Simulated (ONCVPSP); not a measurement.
# Configuration tests for Th (ONCV)

```
Element                 : thorium (Th)
Generator               : ONCVPSP 4.0.1
Type                    : optimised norm-conserving Vanderbilt (ONCV)
Functional              : PBEsol
Relativity              : fully relativistic
Frozen core             : [Xe] 4f14 5d10
Valence charge          : 12
Reference configuration : 6s2 6p6 6d2 7s1 (charge +1)
Partial waves           : 6s+7s: rc 2.45 bohr, ncon 5, nbas 9, qcut 5 1/bohr, 2 projectors; 6p: rc 2.20 bohr, ncon 4, nbas 8, qcut 3.4 1/bohr, 2 projectors, debl 2.6 Ha; 6d: rc 2.65 bohr, ncon 4, nbas 9, qcut 3.2 1/bohr, 3 projectors, debl 0.5 Ha; f scattering state at 0.21 Ha: rc 2.60 bohr, ncon 4, nbas 7, qcut 3.7 1/bohr, 2 projectors, debl 1 Ha
Local potential         : polynomial inside 2.00 bohr (lpopt 5, dvloc0 8 Ha)
Core correction         : polynomial model core, fcfact 0.45
```

Open shells are filled in proportion to 2j + 1.

In the f channel the program set the typed energies aside and used -0.346, 0.654 Ha (j = l + 1/2; the other j can differ).

Energies are relative to the spin-unpolarised reference configuration 6s2 6p6 6d2 7s1; without spin polarisation the order of configurations can differ from experiment.

```tsv
valence configuration	charge	ΔE all-electron (eV)	error AE − PS (meV)
6s2 6p6 6d2 7s2	0	-6.933	-1.4
6s2 6p6 6d2 7s0	+2	12.198	-2.1
6s2 6p6 6d1 7s0	+3	30.964	+1.4
```

(1) What are ΔE and the potential's error for 6s2 6p6 6d1 7s2?

Levels in the configuration 6s2 6p6 6d2 7s0:

```
   level  all-electron (eV)  pseudo (eV)
6s j=1/2            -58.588      -58.615
6p j=3/2            -34.108      -34.113
6p j=1/2            -42.052      -42.069
6d j=5/2            -14.595      -14.591
6d j=3/2            -15.275      -15.271
```

Note: ghosts flagged at negative energy: s at -36.4 eV; GHOST(+) flags only above 600 eV. A true bound ghost makes a file unfit for plane-wave use.

Results:

(1) ΔE = -0.716 eV all-electron; the error (AE − PS) is -7.9 meV.

The ONCVPSP run behind this took 8.4 s of wall time on one thread (processor not recorded).
